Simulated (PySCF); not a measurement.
Si(H)2(vinyl)(OH) (C2H6OSi), SMILES C=C[SiH2]O. Atoms are numbered in the order given.

```xyz
10

Si     0.5626    -0.1796    -0.6928
O      1.0658    -1.0744     0.6274
C     -0.9313     0.8473    -0.2336
C     -1.5408     0.6996     0.9488
H      0.2388    -1.1633    -1.7596
H      1.6495     0.7256    -1.1803
H      1.4711    -0.5831     1.3488
H     -1.3279     1.5917    -0.9382
H     -1.1838    -0.0351     1.6809
H     -2.4174     1.2921     1.2378
```
Charge 0, spin multiplicity 1.

Geometry: ωB97X-D3(BJ)/def2-SVP. Other conformers were not sampled.

Calculation: PBE0/def2-TZVP run with PySCF.

ESP charges are fitted to the potential on shells at 1.4 to 2.0 van der Waals radii. Atomic charges (e):

```csv
atom,meta-Löwdin,ESP fit,IAO
Si1,0.87,[?],1.02
O2,-0.75,[?],-0.80
C3,-0.38,-0.28,-0.46
C4,-0.22,[?],-0.28
H5,-0.11,-0.06,-0.14
H6,-0.13,-0.12,-0.16
H7,0.35,0.41,0.37
H8,0.13,0.16,0.16
H9,0.12,[?],0.15
H10,0.12,[?],0.15
```

**Question.** What belongs in the gaps? (Estimate from the structure and the level; the computed values follow.)

**Answer.** 
- Si1, ESP fit: 0.51
- O2, ESP fit: -0.62
- C4, ESP fit: -0.33
- H9, ESP fit: 0.17
- H10, ESP fit: 0.16

Computed Mayer and Wiberg (Löwdin basis) orders of the bonds:
| bond | Mayer | Wiberg |
|---|---|---|
| Si1–O2 | 1.15 | 1.65 |
| Si1–C3 | 0.98 | 1.13 |
| C3–C4 | 1.93 | 2.22 |
| Si1–H5 | 0.95 | 0.93 |
| Si1–H6 | 0.93 | 0.93 |
| O2–H7 | 0.88 | 1.02 |
| C3–H8 | 0.93 | 0.84 |
| C4–H9 | 0.95 | 0.89 |
| C4–H10 | 0.95 | 0.89 |
